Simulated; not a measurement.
Someone proposes this structure and relaxes it. SnH4, multiplicity 3.

```xyz
5

Sn    -0.0549    -0.0218     0.0000
H     -1.0736     1.1365    -0.5063
H      0.2623    -1.0727    -1.1787
H     -0.5751    -0.7370     1.3308
H      1.4413     0.6950     0.3541
```
Charge 0, spin multiplicity 3.

Q: Does this structure survive relaxation with PBE/def2-TZVP with def2 ECPs, unrestricted, and what comes out?

A: After 22 energy evaluations the energy has fallen by 94.0 kcal/mol and it ends as separated H3Sn + H (closest contact H3···H5 4.7 Å). Against the intended bonding: No longer counted as bonds: Sn1–H5 (1.70 → 5.02 Å). The end point (C1): no bound minimum reached, the pieces drift apart (the softest modes, 14i and 5i cm⁻¹, are within numerical noise for pieces this far apart).

Final geometry:
```xyz
5

Sn    -1.1857    -0.5821    -0.2978
H     -1.3370     1.1201    -0.5790
H      0.0814    -1.2162    -1.2937
H     -0.7953    -0.8543     1.3675
H      3.2366     1.5324     0.8029
```

At this level the state lies 76.0 kcal/mol above the end found at multiplicity 1. At the end point <S²> = 2.00. Spin–orbit coupling is left out, which matters for heavy atoms. Which piece holds the spin is not read from the run. Distances between the pieces and their soft modes are only loosely converged. Bonds are judged by distance (1.2 times the sum of covalent radii, 1.32 for bridging hydrogen, 1.5 where pieces are held stiffly; atoms across a flat four-ring of two O, N, S or halogen bridges, and doubly bridged s-block atoms, are not joined).
